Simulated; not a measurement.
Removal energies from the curium ion Cm7+, [Rn] 5f(5/2: 3, 7/2: 0), by Delta-SCF beside the eigenvalue of the level emptied. Method: Dirac Kohn-Sham, BLYP, spin-unpolarised, spherical densities, finite nucleus; Fermi nuclear charge, rms radius of each element as measured or else 0.836 A^(1/3) + 0.57 fm; computed with a radial shooting solver on a logarithmic mesh with Libxc functionals. Sub-shells are occupied by j as written (lower j first in brackets).

removed from,final configuration,Delta-SCF (eV),-eigenvalue (eV)
5f5/2,"[Rn] 5f(5/2: 2, 7/2: 0)",109.44,99.601
6p3/2,"[Hg] 5f(5/2: 3, 7/2: 0) 6p(1/2: 2, 3/2: 3)",111.68,104.44
6p1/2,"[Hg] 5f(5/2: 3, 7/2: 0) 6p(1/2: 1, 3/2: 4)",128.45,120.50
6s1/2,"[Xe] 4f14 5d10 5f(5/2: 3, 7/2: 0) 6s1 6p6",152.03,143.61

Timing: 5 timed runs behind this took 0.22 to 0.23 s of wall time each (median 0.22 s), on one thread (processor not recorded).
